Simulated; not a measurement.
Input:
A basis named .json is the Basis Set Exchange file of that set.

Input:
```yaml
crystal:
  periodic: [false, false, false]
  atoms:
    - {symbol: Ta, position_ang: [0.10912941, -0.22170899, 0.09238721]}
    - {symbol: O, position_ang: [1.87134215, -0.33467951, -0.07790594]}
    - {symbol: O, position_ang: [-0.42859544, -0.72300836, 1.70691711]}
    - {symbol: Cl, position_ang: [-1.14755414, 1.44977994, -1.16331506]}
basis:
  gaussian:
    orbitals: def2-QZVPP.json
    fitting: {mean_field: def2-universal-jkfit, correlation: def2-QZVPP-RIFIT.json}
total_charge: -1
magnetization: {spin_polarized: true, initial_magnetization: 1}
correlation: {method: mp2, electrons: outside_noble_gas}
```

Q: What final total energy does it print?

A: -666.84925 Eh (RI-MP2/def2-QZVPP). The basis has 265 functions.
